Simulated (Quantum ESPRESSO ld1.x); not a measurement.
Numerical settings for neutral fermium, [Rn] 5f12 7s2. All-electron calculation, Dirac Kohn-Sham, PBEsol, spin-unpolarised, spherical densities, point nucleus; open shells are shared between the two j in proportion to 2j + 1. Program: ld1.x of Quantum ESPRESSO 7.5. With the defaults (dx = 0.008, xmin = -8.0, rmax = 100, beta = 0.2, tr2 = 1e-14) the mesh has 2153 points, the cycle takes 37 iterations, E = -34914.997600 hartree and the 5f7/2 eigenvalue is -0.14681 hartree. The mesh is r = exp(xmin + i dx)/Z up to rmax; beta is the mixing and tr2 the threshold. One setting is changed at a time.

[
 {"change": "dx = 0.04", "mesh points": "431", "iterations": "38", "change of E (mhartree)": "-53.206", "change of e(5f7/2) (mhartree)": "+0.119"},
 {"change": "dx = 0.02", "mesh points": "861", "iterations": "41", "change of E (mhartree)": "-11.414", "change of e(5f7/2) (mhartree)": "+0.024"},
 {"change": "xmin = -9", "mesh points": "2277", "iterations": "42", "change of E (mhartree)": "+0.262", "change of e(5f7/2) (mhartree)": "0.000"},
 {"change": "xmin = -6", "mesh points": "1903", "iterations": "37", "change of E (mhartree)": "-42.961", "change of e(5f7/2) (mhartree)": "0.000"},
 {"change": "rmax = 15", "mesh points": "1915", "iterations": "37", "change of E (mhartree)": "-0.002", "change of e(5f7/2) (mhartree)": "+0.002"},
 {"change": "rmax = 30", "mesh points": "2001", "iterations": "38", "change of E (mhartree)": "-0.001", "change of e(5f7/2) (mhartree)": "0.000"},
 {"change": "beta = 1", "mesh points": "2153", "iterations": "21", "change of E (mhartree)": "-0.006", "change of e(5f7/2) (mhartree)": "0.000"},
 {"change": "beta = 0.5", "mesh points": "2153", "iterations": "18", "change of E (mhartree)": "-0.001", "change of e(5f7/2) (mhartree)": "0.000"},
 {"change": "tr2 = 1e-06", "mesh points": "2153", "iterations": "22", "change of E (mhartree)": "+24.298", "change of e(5f7/2) (mhartree)": "+0.262"},
 {"change": "tr2 = 0.0001", "mesh points": "2153", "iterations": "16", "change of E (mhartree)": "+457.839", "change of e(5f7/2) (mhartree)": "+5.341"}
]

Time and hardware: 11 timed runs behind this needed 1.2 to 2.4 s of wall time each (median 1.9 s), on one thread (processor not recorded).
